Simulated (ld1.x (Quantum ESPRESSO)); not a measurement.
erbium (Er): PAW pseudisation with PBE, scalar-relativistic reference atom.

Input for ld1.x (Quantum ESPRESSO) 7.5:

```
&input
   title='Er', zed=68., rel=1, dft='PBE', iswitch=3,
   config='[Xe] 4f12 5d0 6s2 6p0',
   nld=4, rlderiv=3.10, eminld=-6.0, emaxld=5.0, deld=0.02
 /
 &inputp
   pseudotype=3, lpaw=.true., tm=.true., lloc=-2, rcloc=1.35,
   nlcc=.true., new_core_ps=.true.,
   which_augfun='BESSEL', rmatch_augfun=0.55,
   file_pseudopw='Er.UPF', file_wfcaegen='ae.wfc', file_wfcncgen='nc.wfc', file_beta='beta', file_chi='chi', file_wfcusgen='us.wfc'
 /
8
5S  1  0   2.00   0.00  1.60  1.90  0.0
6S  2  0   2.00   0.00  1.60  1.90  0.0
5P  2  1   6.00   0.00  2.00  2.35  0.0
6P  3  1   0.00   0.00  2.00  2.35  0.0
5D  3  2   0.00   0.00  2.60  2.85  0.0
5D  3  2   0.00   0.55  2.60  2.85  0.0
4F  4  3  12.00   0.00  0.70  0.95  0.0
4F  4  3   0.00   0.55  0.70  0.95  0.0
 &test
   configts(1)='4f12 5s2 5p6 5d0 6s2 6p0'
 /
```

Command:

```bash
ld1.x < Er.in > Er.out
```

Output (shortened: banner, matrices, multipoles, cross overlaps and the repeated all-electron block are left out):

```
Program LD1 v.7.5
     --------------------------- All-electron run ----------------------------

     Er
     scalar relativistic calculation

     atomic number is 68.00
     dft =PBE   lsd =0 sic =0 latt =0  beta=0.20 tr2=1.0E-14
     Exchange-correlation= PBE
                           (   1   4   3   4   0   0   0)
     mesh =1267 r(mesh) = 100.03222 a.u. xmin = -7.00 dx = 0.01250
     1 Ry =  13.60569312 eV, c = 137.03599908

     n l     nl                  e(Ry)          e(Ha)          e(eV)
     1 0     1S 1( 2.00)     -4217.1390     -2108.5695    -57377.0984
     2 0     2S 1( 2.00)      -708.4555      -354.2277     -9639.0275
     2 1     2P 1( 6.00)      -626.5417      -313.2708     -8524.5339
     3 0     3S 1( 2.00)      -158.7371       -79.3686     -2159.7284
     3 1     3P 1( 6.00)      -133.8243       -66.9122     -1820.7729
     4 0     4S 1( 2.00)       -31.3107       -15.6554      -426.0042
     4 1     4P 1( 6.00)       -23.1195       -11.5597      -314.5563
     3 2     3D 1(10.00)      -102.6649       -51.3324     -1396.8267
     5 0     5S 1( 2.00)        -3.8116        -1.9058       -51.8596
     5 1     5P 1( 6.00)        -1.9391        -0.9695       -26.3823
     4 2     4D 1(10.00)       -12.1529        -6.0764      -165.3484
     4 3     4F 1(12.00)        -0.2304        -0.1152        -3.1351
     5 2     5D 1( 0.00)        -0.0672        -0.0336        -0.9139
     6 0     6S 1( 2.00)        -0.2816        -0.1408        -3.8307
     6 1     6P 1( 0.00)        -0.0833        -0.0416        -1.1331

     final scf error:  7.5E-15 reached in  36 iterations

     Etot =  -26172.745710 Ry,  -13086.372855 Ha, -356098.346315 eV

     Ekin =   28379.594835 Ry,   14189.797418 Ha,  386124.058286 eV
     Encl =  -64237.700355 Ry,  -32118.850178 Ha, -873998.437960 eV
     Eh   =   10240.621545 Ry,    5120.310772 Ha,  139330.754124 eV
     Exc  =    -555.261735 Ry,    -277.630867 Ha,   -7554.720765 eV

     normalization and overlap integrals

     s(1S/1S) =  1.000000  <r> =   0.0204  <r2> =    0.0006  r(max) =   0.0128
     s(2S/2S) =  1.000000  <r> =   0.0865  <r2> =    0.0088  r(max) =   0.0728
     s(2P/2P) =  1.000000  <r> =   0.0767  <r2> =    0.0072  r(max) =   0.0596
     s(3S/3S) =  1.000000  <r> =   0.2253  <r2> =    0.0580  r(max) =   0.2081
     s(3P/3P) =  1.000000  <r> =   0.2245  <r2> =    0.0584  r(max) =   0.2030
     s(4S/4S) =  1.000000  <r> =   0.5081  <r2> =    0.2915  r(max) =   0.4750
     s(4P/4P) =  1.000000  <r> =   0.5390  <r2> =    0.3307  r(max) =   0.4931
     s(3D/3D) =  1.000000  <r> =   0.2038  <r2> =    0.0487  r(max) =   0.1662
     s(5S/5S) =  1.000000  <r> =   1.2532  <r2> =    1.7706  r(max) =   1.1113
     s(5P/5P) =  1.000000  <r> =   1.4970  <r2> =    2.5602  r(max) =   1.2751
     s(4D/4D) =  1.000000  <r> =   0.5837  <r2> =    0.3958  r(max) =   0.5120
     s(4F/4F) =  1.000000  <r> =   0.8327  <r2> =    0.9773  r(max) =   0.5120
     s(5D/5D) =  1.000000  <r> =   3.6848  <r2> =   17.9426  r(max) =   2.1022
     s(6S/6S) =  1.000000  <r> =   4.0183  <r2> =   18.4506  r(max) =   3.3804
     s(6P/6P) =  1.000000  <r> =   5.8984  <r2> =   40.3831  r(max) =   4.7374

     ------------------------ End of All-electron run ------------------------

     --------------------- Generating PAW atomic setup --------------------

      Generating local potential from pseudized AE potential:
      Matching radius rcloc =   1.3500
      Enforcing V''(0)=0 (lloc=-2)

      Local pseudo, rcloc= 1.357 Estimated cut-off energy=    17.20 Ry

      Computing core charge for nlcc:

       r > 0.67 : true rho core
      Core charge pseudized with two Bessel functions
      Integrated core pseudo-charge :  27.25
      Wfc-us  5S rcutus= 1.879  Estimated cut-off energy=    15.29 Ry
      Wfc-us  6S rcutus= 1.879  Estimated cut-off energy=    30.09 Ry
      Wfc-us  5P rcutus= 2.353  Estimated cut-off energy=    15.35 Ry
      Wfc-us  6P rcutus= 2.353  Estimated cut-off energy=    28.24 Ry
      Wfc-us  5D rcutus= 2.873  Estimated cut-off energy=    13.62 Ry
      Wfc-us  5D rcutus= 2.873  Estimated cut-off energy=    17.24 Ry
      Wfc-us  4F rcutus= 0.956  Estimated cut-off energy=   171.69 Ry
      Wfc-us  4F rcutus= 0.956  Estimated cut-off energy=   176.79 Ry

     Required augmentation: BESSEL   radius:    0.550000
     Suggested rho cutoff for augmentation: 507.68 Ry

     Estimated PAW energy = -886.036523 Ryd

     ------------------- End of pseudopotential generation -------------------

     Computing logarithmic derivative in   3.11666
     Computing logarithmic derivative in   3.11666
     Computing the partial wave expansion
     R is outside the sphere for l=    0 j= 0.00
     R is outside the sphere for l=    0 j= 0.00
     R is outside the sphere for l=    1 j= 0.00
     R is outside the sphere for l=    1 j= 0.00
     R is outside the sphere for l=    2 j= 0.00
     R is outside the sphere for l=    2 j= 0.00
     R is outside the sphere for l=    3 j= 0.00
     R is outside the sphere for l=    3 j= 0.00

     ---------------------- Testing the pseudopotential ----------------------

     Er
     scalar relativistic calculation

     atomic number is 68.00   valence charge is 22.00
     dft = SLA  PW   PBX  PBC   lsd =0 sic =0 latt =0  beta=0.20 tr2=1.0E-14
     mesh =1267 r(mesh) = 100.03222 xmin = -7.00 dx = 0.01250

     n l     nl             e AE (Ry)        e PS (Ry)    De AE-PS (Ry)
     4 3     4F   1(12.00)       -0.23043       -0.23084        0.00042
     1 0     5S   1( 2.00)       -3.81161       -3.81183        0.00022
     2 1     5P   1( 6.00)       -1.93906       -1.93935        0.00028
     3 2     5D   1( 0.00)       -0.06717       -0.06730        0.00013
     2 0     6S   1( 2.00)       -0.28155       -0.28162        0.00007
     3 1     6P   1( 0.00)       -0.08328       -0.08333        0.00004

     eps = 9.1E-16  iter = 20

     Etot =  -26172.745710 Ry,  -13086.372855 Ha, -356098.346315 eV
     Etotps =  -886.036506 Ry,    -443.018253 Ha,  -12055.140796 eV

     Ekin =     716.180984 Ry,     358.090492 Ha,    9744.138693 eV
     Encl =   -1420.205357 Ry,    -710.102678 Ha,  -19322.878254 eV
     Ehrt =     373.248812 Ry,     186.624406 Ha,    5078.308795 eV
     Ecxc =    -555.260946 Ry,    -277.630473 Ha,   -7554.710029 eV
     (Ecc =    -112.593145 Ry,     -56.296573 Ha,   -1531.907781 eV)

     ---------------------- End of pseudopotential test ----------------------
```

The ghost test of this file was not conclusive. Its overlap operator is not positive definite in a basis up to 400 Ry (lowest eigenvalue s -0.35, p -0.06), so the file is unfit for use: the generalised eigenproblem breaks down once the basis is large enough, and its test numbers describe a broken file.

Generation and configuration tests took about 4.2 s on one core of a shared server CPU.

Transferability test of the new file with ld1.x, input:

```
&input
   title='Er', zed=68., rel=1, dft='PBE', iswitch=2,
   config='[Xe] 4f12 5d0 6s2 6p0'
 /
 &test
   file_pseudo='Er.UPF', nconf=8,
   configts(1)='4f12 5s2 5p6 5d0 6s2 6p0',
   configts(2)='4f12 5s2 5p6 5d0 6s1 6p0',
   configts(3)='4f12 5s2 5p6 5d0 6s0 6p0',
   configts(4)='4f11 5s2 5p6 5d0 6s0 6p0',
   configts(5)='4f11 5s2 5p6 5d0 6s2 6p0',
   configts(6)='4f12 5s2 5p6 5d1 6s0 6p0',
   configts(7)='4f12 5s2 5p6 5d0 6s0 6p1',
   configts(8)='4f12 5s1 5p6 5d0 6s2 6p0'
 /
```

```bash
ld1.x < Er.test.in > Er.test.out
```

Pseudopotential blocks of its output, shortened (energy terms left out):

```
     ---------------------- Testing the pseudopotential ----------------------

     n l     nl             e AE (Ry)        e PS (Ry)    De AE-PS (Ry)
     4 3     4F   1(12.00)       -0.23043       -0.23084        0.00042
     1 0     5S   1( 2.00)       -3.81161       -3.81183        0.00022
     2 1     5P   1( 6.00)       -1.93906       -1.93935        0.00028
     3 2     5D   1( 0.00)       -0.06717       -0.06730        0.00013
     2 0     6S   1( 2.00)       -0.28155       -0.28162        0.00007
     3 1     6P   1( 0.00)       -0.08328       -0.08333        0.00004

     eps = 1.4E-15  iter = 20

     Etot =  -26172.745710 Ry,  -13086.372855 Ha, -356098.346314 eV
     Etotps =  -886.036506 Ry,    -443.018253 Ha,  -12055.140802 eV

     ---------------------- End of pseudopotential test ----------------------

          ---------------------- Testing the pseudopotential ----------------------

     n l     nl             e AE (Ry)        e PS (Ry)    De AE-PS (Ry)
     4 3     4F   1(12.00)       -0.71428       -0.70546       -0.00882  !
     1 0     5S   1( 2.00)       -4.30073       -4.30337        0.00264
     2 1     5P   1( 6.00)       -2.42710       -2.42283       -0.00427
     3 2     5D   1( 0.00)       -0.48993       -0.48749       -0.00244
     2 0     6S   1( 1.00)       -0.66574       -0.66656        0.00082
     3 1     6P   1( 0.00)       -0.40271       -0.40386        0.00115

     eps = 3.4E-15  iter = 36

     Etot =  -26172.276656 Ry,  -13086.138328 Ha, -356091.964506 eV
     Etotps =  -885.566928 Ry,    -442.783464 Ha,  -12048.751860 eV
     dEtot_ae =       0.469054 Ry
     dEtot_ps =       0.469579 Ry,   Delta E=      -0.000524 Ry

     ---------------------- End of pseudopotential test ----------------------

          ---------------------- Testing the pseudopotential ----------------------

     n l     nl             e AE (Ry)        e PS (Ry)    De AE-PS (Ry)
     4 3     4F   1(12.00)       -1.28158       -1.25802       -0.02356  !
     1 0     5S   1( 2.00)       -4.87461       -4.88404        0.00943  !
     2 1     5P   1( 6.00)       -2.99670       -2.98692       -0.00977  !
     3 2     5D   1( 0.00)       -0.99065       -0.98366       -0.00698  !
     2 0     6S   1( 0.00)       -1.09388       -1.09912        0.00524  !
     3 1     6P   1( 0.00)       -0.75666       -0.76416        0.00751  !

     eps = 9.6E-15  iter = 26

     Etot =  -26171.398004 Ry,  -13085.699002 Ha, -356080.009847 eV
     Etotps =  -884.685589 Ry,    -442.342795 Ha,  -12036.760637 eV
     dEtot_ae =       1.347705 Ry
     dEtot_ps =       1.350917 Ry,   Delta E=      -0.003212 Ry

     ---------------------- End of pseudopotential test ----------------------
```

The test run then stopped with an error in new_paw_hamiltonian: “negative rho”.
